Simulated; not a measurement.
Reactions of CH$_{7}$ClGeO$_{2}$Si, SMILES `C[O][Ge]([OH])([SiH3])[Cl]`.

Isolated molecules relaxed with PBE0-D4/def2-TZVP; ΔE leaves out vibrations. CBS: MP2 limit from def2 TZ/QZ plus the TZ coupled-cluster correction, frozen cores. This one scheme is used for every species. Functionals use def2-TZVPP. B3LYP here is the variant with VWN-RPA as its local correlation; programs differ in this. def2 core potentials past Kr. For Ge, Sn outer-core shells are correlated without core-valence functions, which leaves a few kJ/mol of doubt a bond. Scalar relativity is left out up to krypton. Each species was taken in one conformer, which may not be the lowest. Close contacts that the SMILES don't draw, and that count in the energies: Cl···Al 2.70 Å in `[NH2][AlH][CH2]Cl`.

```csv
reaction,CCSD/CBS(def2) (kcal/mol),B3LYP-D4 (kcal/mol),B2PLYP (kcal/mol)
`C[O][Ge]([OH])([SiH3])[Cl]` + `OB(O)Cl` → `OB(Cl)O[SiH3]` + `C[O][GeH]([OH])[Cl]`,-16.9,-15.1,-16.9
`C[O][Ge]([OH])([SiH3])[Cl]` + `NN` → `NN[SiH3]` + `C[O][GeH]([OH])[Cl]`,-4.7,-3.6,-5.3
`C[O][Ge]([OH])([SiH3])[Cl]` + `BO[SiH2]S` → `BO[SiH2]S[SiH3]` + `C[O][GeH]([OH])[Cl]`,-9.9,-8.5,-9.0
`C[O][Ge]([OH])([SiH3])[Cl]` + `[NH2][AlH][CH2]Cl` → `C[O][Ge]([OH])([Cl])[Cl]` + `[NH2][AlH][CH2][SiH3]`,-31.6,-29.6,-31.2
`C[O][Ge]([OH])([SiH3])[Cl]` + `[OH][AlH2]` → `[AlH2][O][SiH3]` + `C[O][GeH]([OH])[Cl]`,-21.6,-19.7,-21.8
`C[O][Ge]([OH])([SiH3])[Cl]` + `[CH3][SnH]([CH3])[CH3]` → `[CH3][SnH]([CH3])[SiH3]` + `C[O][Ge]([CH3])([OH])[Cl]`,-7.9,-7.1,-7.6
`C[O][Ge]([OH])([SiH3])[Cl]` + `CC(F)S` → `CC(F)S[SiH3]` + `C[O][GeH]([OH])[Cl]`,-7.0,-5.7,-6.7
```

Question: Give the CCSD(T)/CBS values in the same order. (An estimate is asked.)

Answer: the program gave: -16.0, -4.1, -9.9, -31.2, -20.4, -7.7, -6.9 kcal/mol.

Largest T1 diagnostic: 0.013, for `BO[SiH2]S[SiH3]`.

Wall times of runs on species here (5 to 14 atoms): PBE0-D4/def2-TZVPP single point (18 runs), 0.7 to 10 s each on 2 to 4 threads, plus one NVIDIA H100 GPU for 4 of the runs; PBE0-D4/def2-TZVP vibrational analysis (12 runs), 9 s to 4.3 min each on 2 to 4 threads. They ran on various AMD EPYC, Arm Neoverse and Intel Xeon processors (where recorded). Some hosts and some GPUs were shared with other jobs. The program was a development build.
